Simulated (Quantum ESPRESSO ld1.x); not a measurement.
Cf XCIV, configuration [He] 2s2 2p1 (the NIST ground configuration). Method: scalar-relativistic Kohn-Sham, revPBE, spin-unpolarised, spherical densities, point nucleus; computed with ld1.x of Quantum ESPRESSO 7.5.

Unscreened Slater integrals over Kohn-Sham orbitals (cm^-1). Empty in this configuration: 3s.

integral,value
"F0(2p,2p)",4223000
"F2(2p,2p)",1986000
"F0(2p,2s)",4047100
"G1(2p,2s)",2361600
"F0(2p,1s)",5784800
"G1(2p,1s)",1101200
"F0(2p,3s)",2126400
"G1(2p,3s)",235030
"F0(2s,2s)",3953000
"F0(2s,1s)",5685800
"G0(2s,1s)",642110
"F0(2s,3s)",2107000
"G0(2s,3s)",192820
"F0(1s,1s)",1.7199e+07
"F0(1s,3s)",2529100
"G0(1s,3s)",154760
"F0(3s,3s)",1636400

Derived for the open shells (J is the average intra-shell exchange parameter used in DFT+U). 2p: J = F2/5 = 397200 cm^-1.

Run time: the run behind this took 0.7 s of wall time on one thread of Intel Xeon at 2.6 GHz. The host was shared, so the time is rough.
